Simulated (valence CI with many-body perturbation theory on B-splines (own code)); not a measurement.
# At³⁴⁺: calculated level list

Calculated by relativistic CI+MBPT: five valence electrons over a frozen Dirac-Fock core [Kr] 4d10, radial functions for each j: 7 s, 7 p, 7 d, 7 f, 4 g, 2 h, with the one-electron correlation potential Σ1 (screened to all orders), the two-electron term Σ2, the three-electron term Σ3, Breit, model QED; selected single and double excitations, second order for the rest, scaled by the run's own slope (own B-spline code, finite nucleus).

The last digits are not significant, and no measured levels were compared; by estimate large intervals hold to a few tenths of a per cent, small ones and those within an open d or f shell to about a per cent. Among the levels kept, up to 960 cm⁻¹ of a level comes from second order outside the variational space, and about a tenth of that is noise between levels of different J, which matters for small intervals. Only levels of the ground parity were solved; by the run's estimate the other parity begins above the list, which can be wrong where configurations are misplaced.

Levels 46 to 90 of 194, with energies above the lowest level, (4f5/2^5) J=5/2. "Leading %" is the weight of the configuration and term that name the level; weights of strongly mixed levels are sums over their largest components and can fall short. In the jj column 3d3/2^4 stands for four electrons in 3d with j = 3/2. Lifetimes count E1, E2, E3, M1 and M2 decay at the calculated energies, and are blank where another channel may lead or the interval is too uncertain; long ones can be off by a factor of two.

```csv
No.,Configuration,Term,J,E (cm⁻¹),Leading %,Lifetime,Leading jj
46,4f5,2H°,11/2,190210,36,180 μs,4f5/2^3 4f7/2^2 (64 %)
47,4f5,4F°,7/2,191800,25,586 μs,4f5/2^3 4f7/2^2 (67 %)
48,4f5,2K°,15/2,192980,35,199 μs,4f5/2^3 4f7/2^2 (64 %)
49,4f5,4F°,9/2,193710,32,285 μs,4f5/2^3 4f7/2^2 (62 %)
50,4f5,4H°,7/2,194250,15,99.8 μs,4f5/2^2 4f7/2^3 (52 %)
51,4f5,4F°,5/2,198580,38,199 μs,4f5/2^3 4f7/2^2 (69 %)
52,4f5,4D°,3/2,200350,47,66.4 μs,4f5/2^2 4f7/2^3 (64 %)
53,4f5,4K°,17/2,201600,53,152 μs,4f5/2^2 4f7/2^3 (95 %)
54,4f5,4G°,5/2,203250,48,90.1 μs,4f5/2^2 4f7/2^3 (61 %)
55,4f5,2H°,11/2,204980,34,169 μs,4f5/2^3 4f7/2^2 (70 %)
56,4f5,4G°,9/2,206640,39,77.3 μs,4f5/2^2 4f7/2^3 (55 %)
57,4f5,2I°,13/2,207630,30,276 μs,4f5/2^3 4f7/2^2 (81 %)
58,4f5,4P°,1/2,209750,72,80.9 μs,4f5/2^2 4f7/2^3 (71 %)
59,4f5,4M°,19/2,210670,49,187 μs,4f5/2^2 4f7/2^3 (90 %)
60,4f5,4K°,15/2,211760,55,159 μs,4f5/2^2 4f7/2^3 (96 %)
61,4f5,4H°,7/2,213190,25,118 μs,4f5/2^3 4f7/2^2 (50 %)
62,4f5,4H°,9/2,214880,29,112 μs,4f5/2^2 4f7/2^3 (66 %)
63,4f5,4L°,19/2,219640,52,150 μs,4f5/2^2 4f7/2^3 (95 %)
64,4f5,2O°,21/2,219890,51,202 μs,4f5/2^2 4f7/2^3 (84 %)
65,4f5,4F°,9/2,220140,28,92.9 μs,4f5/2^2 4f7/2^3 (61 %)
66,4f5,4G°,11/2,220580,33,127 μs,4f5/2^2 4f7/2^3 (48 %)
67,4f5,4F°,7/2,222210,44,172 μs,4f5/2^2 4f7/2^3 (71 %)
68,4f5,4H°,13/2,225980,42,144 μs,4f5/2^2 4f7/2^3 (73 %)
69,4f5,2M°,17/2,226920,50,186 μs,4f5/2^2 4f7/2^3 (90 %)
70,4f5,2F°,5/2,228690,27,84.1 μs,4f5/2^2 4f7/2^3 (67 %)
71,4f5,4P°,1/2,231550,48,108 μs,4f5/2^3 4f7/2^2 (73 %)
72,4f5,4F°,3/2,232460,31,98.7 μs,4f5/2^2 4f7/2^3 (57 %)
73,4f5,4H°,11/2,232660,29,121 μs,4f5/2^2 4f7/2^3 (66 %)
74,4f5,4H°,7/2,234590,43,81.0 μs,4f5/2^2 4f7/2^3 (45 %)
75,4f5,4P°,5/2,236640,34,113 μs,4f5/2^2 4f7/2^3 (76 %)
76,4f5,2H°,11/2,240060,22,136 μs,4f5/2^2 4f7/2^3 (73 %)
77,4f5,4G°,9/2,240110,39,170 μs,4f5/2^3 4f7/2^2 (47 %)
78,4f5,2K°,13/2,240490,39,142 μs,4f5/2^2 4f7/2^3 (67 %)
79,4f5,4I°,15/2,240990,42,95.2 μs,4f5/2^2 4f7/2^3 (73 %)
80,4f5,2O°,23/2,246480,100,534 μs,4f5/2^2 4f7/2^3 (100 %)
81,4f5,4G°,5/2,246900,35,63.7 μs,4f5/2^2 4f7/2^3 (67 %)
82,4f5,4H°,7/2,247550,26,118 μs,4f5/2^2 4f7/2^3 (41 %)
83,4f5,4K°,17/2,247780,45,657 μs,4f5/2^3 4f7/2^2 (56 %)
84,4f5,2G°,7/2,249920,46,139 μs,4f5/2^2 4f7/2^3 (86 %)
85,4f5,4G°,11/2,250320,36,144 μs,4f5/2^2 4f7/2^3 (49 %)
86,4f5,2D°,3/2,251070,34,72.4 μs,4f5/2^2 4f7/2^3 (65 %)
87,4f5,2H°,9/2,251590,33,164 μs,4f5/2^2 4f7/2^3 (68 %)
88,4f5,4I°,15/2,253200,33,126 μs,4f5/2 4f7/2^4 (35 %)
89,4f5,4F°,3/2,253630,27,110 μs,4f5/2^2 4f7/2^3 (54 %)
90,4f5,4I°,13/2,254020,33,225 μs,4f5/2^3 4f7/2^2 (61 %)
```

Where two levels of one J and parity lie close, their mixing, g and order are uncertain.

Cost: the run behind this needed 6.6 min of wall time on one thread of Intel Xeon at 2.3 GHz. The host was shared with other jobs.
